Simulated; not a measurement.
The numbers below are computed, except where a source is named.
All-electron atom: the niobium ion Nb39+ in 1s1 2p1 (not the ground configuration).

Code: a radial shooting solver on a logarithmic mesh with Libxc functionals. Model: non-relativistic Kohn-Sham, exchange-only LDA, spin-polarised, spherical densities, point nucleus; open shells are filled with parallel spins first (spin-orbit coupling, left out, can overturn this in heavy ions); relativity is left out, which matters for an element this heavy.

Energy parts (eV):
| part | energy |
|---|---|
| total | -28282.916 |
| kinetic | 28282.916 |
| electron-nucleus | -56869.727 |
| Hartree | 713.192 |
| exchange | -409.299 |

Orbitals (lengths in bohr, moments of r in powers of bohr; r(max) is where P^2 peaks):
orbital  occ.  eigenvalue (eV)   r(max)     <r^2>
1s up       1        -22322.73  0.02442  0.001797
2p up       1        -5383.423  0.09937   0.01859

The highest occupied level is 2p up at -5383.4 eV. The spin density at the nucleus is 21855 e/bohr^3 (1s 21855).

Time and hardware: the run behind this took 0.02 s of wall time on one thread (processor not recorded).
